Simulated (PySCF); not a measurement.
H2O2Zn, charge -1, doublet, at a GFN2-xTB geometry (such geometries of metal compounds can be far from the true shape) (a state made from the parent by changing its charge; the spin is typed, not shown lowest); PySCF with HF/6-31G*, IEF-PCM(chloroform).

PySCF was given this input:
```python
from pyscf import gto, scf, solvent

mol = gto.Mole()
mol.atom = '''
    Zn   -0.007171    0.374766    0.052792
    O     1.420416   -0.494774   -1.232735
    H     2.032973    0.102905   -1.662896
    O    -1.394322   -0.868880    1.040641
    H    -2.026587   -0.436649    1.615883
'''
mol.basis = '6-31g*'
mol.charge = -1
mol.spin = 1
mol.verbose = 4
mol.build()

mf = scf.UHF(mol)
mf = mf.PCM()
mf.with_solvent.method = 'IEF-PCM'
mf.with_solvent.eps = 4.7113
mf.with_solvent.lebedev_order = 11
mf.kernel()
```

Predict the main parts of the log of this PySCF run.


```
PySCF version 2.14.0

[INPUT] verbose = 4
[INPUT] num. atoms = 5
[INPUT] num. electrons = 49
[INPUT] charge = -1
[INPUT] spin (= nelec alpha-beta = 2S) = 1
[INPUT] symmetry False subgroup None
[INPUT] Mole.unit = angstrom
[INPUT] Symbol           X                Y                Z      unit          X                Y                Z       unit  Magmom
[INPUT]  1 Zn    -0.007171000000   0.374766000000   0.052792000000 AA   -0.013551226039   0.708205100799   0.099762421568 Bohr   0.0
[INPUT]  2 O      1.420416000000  -0.494774000000  -1.232735000000 AA    2.684197222950  -0.934987353556  -2.329531534166 Bohr   0.0
[INPUT]  3 H      2.032973000000   0.102905000000  -1.662896000000 AA    3.841762188635   0.194462266848  -3.142418013635 Bohr   0.0
[INPUT]  4 O     -1.394322000000  -0.868880000000   1.040641000000 AA   -2.634886709456  -1.641945235112   1.966526483994 Bohr   0.0
[INPUT]  5 H     -2.026587000000  -0.436649000000   1.615883000000 AA   -3.829694397604  -0.825147022565   3.053576319341 Bohr   0.0

nuclear repulsion = 152.448558731613
number of shells = 28
number of NR pGTOs = 159
number of NR cGTOs = 66
basis = 6-31g*
ecp = {}

******** <class 'pyscf.solvent._attach_solvent.PCMUHF'> ********
method = PCMUHF
initial guess = minao
damping factor = 0
level_shift factor = 0
DIIS = <class 'pyscf.scf.diis.CDIIS'>
diis_start_cycle = 1
diis_space = 8
diis_damp = 0
SCF conv_tol = 1e-09
SCF conv_tol_grad = None
SCF max_cycles = 50
direct_scf = True
direct_scf_tol = 1e-13
number electrons alpha = 25  beta = 24
******** <class 'pyscf.solvent.pcm.PCM'> (In testing) ********

WARN: PCM is an experimental feature. It is still in testing.
Features and APIs may be changed in the future.

lebedev_order = 11 (50 grids per sphere)
eps = 4.7113
frozen = False
Set gradient conv threshold to 3.16228e-05
PCM E_diel = -0.00388113966804868
Solvent Energy = -0.00388113966804868
init E= -1927.45991053181

PCM E_diel = -0.111268792973917
Solvent Energy = -0.111268792973917
cycle= 1 E= -1928.2471591409  delta_E= -0.787  |g|= 0.639  |ddm|= 1.34
PCM E_diel = -0.0801670195144995
Solvent Energy = -0.0801670195144995
cycle= 2 E= -1928.34790824301  delta_E= -0.101  |g|= 0.451  |ddm|= 0.762
PCM E_diel = -0.0867973302131544
Solvent Energy = -0.0867973302131544
cycle= 3 E= -1928.42706928973  delta_E= -0.0792  |g|= 0.0399  |ddm|= 0.305
PCM E_diel = -0.0849770853940988
Solvent Energy = -0.0849770853940988
cycle= 4 E= -1928.43093519032  delta_E= -0.00387  |g|= 0.0185  |ddm|= 0.121
PCM E_diel = -0.0841973478934975
Solvent Energy = -0.0841973478934975
cycle= 5 E= -1928.43203964439  delta_E= -0.0011  |g|= 0.0107  |ddm|= 0.0742
PCM E_diel = -0.0838848324395422
Solvent Energy = -0.0838848324395422
cycle= 6 E= -1928.43229505036  delta_E= -0.000255  |g|= 0.00453  |ddm|= 0.0372
PCM E_diel = -0.0837419029231654
Solvent Energy = -0.0837419029231654
cycle= 7 E= -1928.43236224631  delta_E= -6.72e-05  |g|= 0.00185  |ddm|= 0.0232
PCM E_diel = -0.0837332418371207
Solvent Energy = -0.0837332418371207
cycle= 8 E= -1928.43237200235  delta_E= -9.76e-06  |g|= 0.000701  |ddm|= 0.00675
PCM E_diel = -0.0837525322266306
Solvent Energy = -0.0837525322266306
cycle= 9 E= -1928.43237360302  delta_E= -1.6e-06  |g|= 0.000236  |ddm|= 0.00281
PCM E_diel = -0.0837630647229964
Solvent Energy = -0.0837630647229964
cycle= 10 E= -1928.43237377355  delta_E= -1.71e-07  |g|= 9.18e-05  |ddm|= 0.000941
PCM E_diel = -0.083766831469491
Solvent Energy = -0.083766831469491
cycle= 11 E= -1928.43237379306  delta_E= -1.95e-08  |g|= 3e-05  |ddm|= 0.000346
PCM E_diel = -0.0837671509845522
Solvent Energy = -0.0837671509845522
cycle= 12 E= -1928.43237379473  delta_E= -1.67e-09  |g|= 1.16e-05  |ddm|= 9.95e-05
PCM E_diel = -0.0837670347697024
Solvent Energy = -0.0837670347697024
cycle= 13 E= -1928.43237379493  delta_E= -2e-10  |g|= 6.06e-06  |ddm|= 2.37e-05
PCM E_diel = -0.0837669211581088
Solvent Energy = -0.0837669211581088
Extra cycle  E= -1928.43237379496  delta_E= -3.82e-11  |g|= 4.08e-06  |ddm|= 1.01e-05
converged SCF energy = -1928.43237379496  <S^2> = 0.7549553  2S+1 = 2.0049492
```
